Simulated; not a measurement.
Results of a calculation; reference values are marked as such.
Species: Ag. Configuration: [Kr] 4d10 5s1.

Code: a radial shooting solver on a logarithmic mesh with Libxc functionals. Model: Dirac Kohn-Sham, PBE, spin-unpolarised, spherical densities, point nucleus.

Energy parts (eV):
part                       energy
total                 -144689.489
kinetic                151425.432
electron-nucleus      -350901.782
Hartree                 58853.359
exchange-correlation    -4066.498

Orbitals (lengths in bohr, moments of r in powers of bohr; <r^-3> diverges for s and p1/2; r(max) is where P^2 peaks):
orbital  occ.  eigenvalue (eV)      <r>   r(max)      <r^4>  <r^-3>  small-component weight
1s1/2       2        -25315.56  0.03111  0.02015  4.451e-06       -                2.96e-02
2s1/2       2        -3726.366   0.1345   0.1141  0.0007901       -                6.21e-03
2p1/2       2        -3462.771   0.1141  0.08819  0.0005147       -                6.22e-03
2p3/2       4        -3287.443   0.1192  0.09244  0.0005933    3495                5.97e-03
3s1/2       2        -683.1790   0.3683   0.3328    0.03700       -                1.75e-03
3p1/2       2        -578.3448   0.3600   0.3192    0.03667       -                1.69e-03
3p3/2       4        -547.4029   0.3709   0.3291    0.04107   627.2                1.62e-03
3d3/2       4        -361.8775   0.3437   0.2722    0.03726   96.35                1.51e-03
3d5/2       6        -355.6468   0.3472   0.2750    0.03862   90.69                1.49e-03
4s1/2       2         -94.9948   0.9121   0.8228      1.345       -                4.41e-04
4p1/2       2         -62.0442   0.9797   0.8602      1.928       -                3.83e-04
4p3/2       4         -56.9600    1.011   0.8852      2.202   102.9                3.63e-04
4d3/2       4          -7.7823    1.403    1.030      13.83   8.912                2.08e-04
4d5/2       6          -7.2255    1.429    1.042      15.24   8.224                2.02e-04
5s1/2       1          -4.4061    3.166    2.502      244.3       -                3.64e-05
5p1/2       0          -0.8139    5.165    3.712       2250       -                1.24e-05

The highest occupied level is 5s1/2 at -4.406 eV. Summed over all electrons, <r^2> = 48.42 bohr^2, which gives a Langevin (diamagnetic) susceptibility term of -38.4 x 10^-6 cm^3/mol. The density falls to 0.001 e/bohr^3 at r = 4.26 bohr.

Run on one thread of a shared host, so times are rough (Arm Neoverse V2): 0.16 s of CPU time, 0.16 s wall, 15 iterations on 2728 mesh points.
